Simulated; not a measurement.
`[SiH3][SnH]([SiH3])[SiH3]` + `OC(F)(F)F` → `FC(F)(F)O[SiH3]` + `[SiH3][SnH2][SiH3]` at 298.15 K and 1 bar (cleavage of the Si–Sn bond).

Calculated with an electronic-structure code (gas phase, PBE0-D4/def2-TZVP geometries, no zero-point term in ΔE). CCSD(T)/CBS is the MP2 limit (def2-TZVPP, def2-QZVPP) plus CCSD(T) − MP2 in def2-TZVPP, frozen cores. def2 core potentials past Kr. For Sn outer-core shells are correlated without core-valence functions, which leaves a few kJ/mol of doubt a bond. One conformer a species, not always the lowest.

```json
{"species": "`[SiH3][SnH]([SiH3])[SiH3]`", "CCSD(T)/CBS energy (Eh)": "-1087.27117", "H − E (kJ/mol)": "243.4", "S (J/(mol·K))": "444.7"}
{"species": "`OC(F)(F)F`", "CCSD(T)/CBS energy (Eh)": "-413.21409", "H − E (kJ/mol)": "90.7", "S (J/(mol·K))": "289.8"}
{"species": "`FC(F)(F)O[SiH3]`", "CCSD(T)/CBS energy (Eh)": "-703.52608", "H − E (kJ/mol)": "137.2", "S (J/(mol·K))": "350.8"}
{"species": "`[SiH3][SnH2][SiH3]`", "CCSD(T)/CBS energy (Eh)": "-796.97679", "H − E (kJ/mol)": "188.5", "S (J/(mol·K))": "378.5"}
```

H − E and S are ideal-gas, rigid-rotor, harmonic terms from PBE0-D4/def2-TZVP, for one conformer and one mirror image of each species. 1 Eh = 2625.50 kJ/mol, R = 8.31446 J/(mol·K).

Question: By hand: ΔE, ΔH, ΔS and ΔG.

Answer: ΔE = (-703.52608) + (-796.97679) − (-1087.27117) − (-413.21409) = -0.01761 Eh = -46.2 kJ/mol. Δ(H − E) = 137.2 + 188.5 − 243.4 − 90.7 = -8.4, so ΔH = -54.6 kJ/mol. ΔS = 350.8 + 378.5 − 444.7 − 289.8 = -5.2 J/(mol·K). ΔG = -54.6 − 298.15 × (-5.2)/1000 = -53.0 kJ/mol.

Question: By hand: the equilibrium constant, and the temperature at which ΔG would vanish if ΔH and ΔS stayed fixed.

Answer: log₁₀ K = −ΔG/(RT ln 10) = 9.3. ΔG = 0 at ΔH/ΔS = 10500 K, far beyond where these terms or the molecules hold.

The number of gas molecules stays the same, so ΔS is small and ΔH decides. A doubt of 5 kJ/mol in ΔE shifts log₁₀ K by 0.9 here. Other conformers and mirror images would add mixing entropy, several J/(mol·K) or more a flexible species. Modes under 60 cm⁻¹, often nearly free rotors, make the harmonic entropy too high. These are equilibria of isolated gas molecules and say nothing of rates. Largest T1 diagnostic: 0.013 (customary marks: 0.02 for closed shells, 0.045 for open ones).

Wall-clock times of runs on species here (6 to 14 atoms): PBE0-D4/def2-TZVPP single point (4 runs), 1.6 to 5.5 s each; MP2/def2-QZVPP single point (4 runs), 11 to 43 s each; PBE0-D4/def2-TZVP relaxation (4 runs), 13 to 48 s each; PBE0-D4/def2-TZVP vibrational analysis (4 runs), 60 s to 5.6 min each; CCSD(T)/def2-TZVPP single point (4 runs), 26 s to 16 min each. They ran on 2 to 4 threads of Arm Neoverse V1 or Arm Neoverse V2 (where recorded). Some hosts were shared with other jobs. The program was a development build.
